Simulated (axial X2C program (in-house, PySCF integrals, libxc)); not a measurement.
Curves of BkNC⁺ from open-shell CI on f9 s0

Calculated with an in-house all-electron X2C program for linear molecules (integrals from PySCF): two-component X2C with atomic mean-field Coulomb and Gaunt terms, basis Bk dyall-v3z, N dyall-v3z, C dyall-v3z (cores contracted in-house). Orbitals come from Hartree–Fock averaged over the configuration Bk f9 s0; CI then distributes these electrons over the f, s shells of Bk.

Scan along the Bk–N bond with NC moving as one mass, its bond held at 1.170 Å; masses Bk 247.070 u, N 14.003 u, C 12.000 u. Energies in cm⁻¹ from the lowest point; levels are followed by energy order within each Ω. Lowest level at 2.227 Å: 100% f9.

```json
{"R (Å)": "2.071", "(1)Ω=15/2": "1980", "(1)Ω=13/2": "2445", "(1)Ω=11/2": "2826", "(1)Ω=9/2": "3123", "(1)Ω=7/2": "3335", "(1)Ω=5/2": "3468", "(1)Ω=3/2": "3540"}
{"R (Å)": "2.149", "(1)Ω=15/2": "482", "(1)Ω=13/2": "962", "(1)Ω=11/2": "1362", "(1)Ω=9/2": "1673", "(1)Ω=7/2": "1893", "(1)Ω=5/2": "2031", "(1)Ω=3/2": "2106"}
{"R (Å)": "2.227", "(1)Ω=15/2": "0", "(1)Ω=13/2": "480", "(1)Ω=11/2": "885", "(1)Ω=9/2": "1200", "(1)Ω=7/2": "1422", "(1)Ω=5/2": "1562", "(1)Ω=3/2": "1640"}
{"R (Å)": "2.316", "(1)Ω=15/2": "369", "(1)Ω=13/2": "839", "(1)Ω=11/2": "1238", "(1)Ω=9/2": "1549", "(1)Ω=7/2": "1769", "(1)Ω=5/2": "1908", "(1)Ω=3/2": "1987"}
{"R (Å)": "2.405", "(1)Ω=15/2": "1442", "(1)Ω=13/2": "1896", "(1)Ω=11/2": "2281", "(1)Ω=9/2": "2582", "(1)Ω=7/2": "2796", "(1)Ω=5/2": "2933", "(1)Ω=3/2": "3012"}
{"R (Å)": "2.505", "(1)Ω=15/2": "3221", "(1)Ω=13/2": "3651", "(1)Ω=11/2": "4016", "(1)Ω=9/2": "4302", "(1)Ω=7/2": "4507", "(1)Ω=5/2": "4640", "(1)Ω=3/2": "4717"}
{"R (Å)": "2.628", "(1)Ω=15/2": "5926", "(1)Ω=13/2": "6324", "(1)Ω=11/2": "6662", "(1)Ω=9/2": "6926", "(1)Ω=7/2": "7117", "(1)Ω=5/2": "7243", "(1)Ω=3/2": "7318"}
```

(1) Fit the curves (1)Ω=15/2, (1)Ω=13/2, (1)Ω=11/2, (1)Ω=9/2, (1)Ω=7/2, (1)Ω=5/2, (1)Ω=3/2 near their minima.

The 7 lowest curves are shown; the next is (1)Ω=1/2, from 1673 cm⁻¹.

Dynamic correlation is missing, so gaps between terms are too wide and other configurations may lie lower; the lowest level listed is that of this model, not necessarily the ground state. At most 4 roots were kept for each Ω > 0 (twice that for Ω = 0) within 2.2 eV of the lowest, so higher up levels can be missing between those listed; levels with Ω > 0 are doubly degenerate and listed once, Ω = 0 levels singly. States that fill the shells left empty in the average are placed too high. The molecule was held linear; bending was not examined.

## Answers

(1) From the open-shell CI curves, Te from the lowest:

```csv
level,Te (cm⁻¹),Re (Å),ωe (cm⁻¹)
(1)Ω=15/2,0,2.234,417.2
(1)Ω=13/2,480,2.234,414.4
(1)Ω=11/2,885,2.234,411.7
(1)Ω=9/2,1199,2.234,409.7
(1)Ω=7/2,1422,2.235,408.5
(1)Ω=5/2,1562,2.234,408.0
(1)Ω=3/2,1639,2.234,407.8
```

Without dynamic correlation distances can be off by several hundredths of an Å (long for ionic bonds, short for multiple bonds) and the wavenumbers are rough.

Timing: 9 timed runs behind this (inputs of 3 atoms) took 8.3 s to 2.5 min of wall time each (median 12 s), on one thread of Arm Neoverse N1. The hosts were shared with other jobs, which can slow a run.
